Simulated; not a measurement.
Results of a calculation; reference values are marked as such.
Ac VI, 84 electrons, occupied as [Xe] 4f14 5d10 6s1 6p5 (not the ground configuration). Code: a radial shooting solver on a logarithmic mesh with Libxc functionals. Model: scalar-relativistic Kohn-Sham, BLYP, spin-polarised, spherical densities, finite nucleus; open shells are filled with parallel spins first (spin-orbit coupling, left out, can overturn this in heavy ions); Fermi nuclear charge, rms radius 5.6697 fm.

Unscreened Slater integrals over Kohn-Sham orbitals (cm^-1). They are taken over the spin-up orbitals.

\begin{tabular}{lr}
integral & value \\ \hline
F0(6p,6p) & 108780 \\
F2(6p,6p) & 60139 \\
F0(6p,6s) & 116750 \\
G1(6p,6s) & 74665 \\
F0(6p,5d) & 130890 \\
F2(6p,5d) & 46232 \\
G1(6p,5d) & 14745 \\
G3(6p,5d) & 14012 \\
F0(6p,5p) & 134220 \\
F2(6p,5p) & 39622 \\
G0(6p,5p) & 7094.0 \\
G2(6p,5p) & 9817.7 \\
F0(6s,6s) & 127920 \\
F0(6s,5d) & 149380 \\
G2(6s,5d) & 27563 \\
F0(6s,5p) & 154150 \\
G1(6s,5p) & 13883 \\
F0(5d,5d) & 206580 \\
F2(5d,5d) & 109690 \\
F4(5d,5d) & 74556 \\
F0(5d,5p) & 223000 \\
F2(5d,5p) & 116290 \\
G1(5d,5p) & 144500 \\
G3(5d,5p) & 91008 \\
F0(5p,5p) & 245230 \\
F2(5p,5p) & 132510 \\
\end{tabular}

Derived for the open shells (J is the average intra-shell exchange parameter used in DFT+U). 6p: J = F2/5 = 12030 cm^-1.

The calculation behind this took 0.35 s on one thread (processor not recorded).
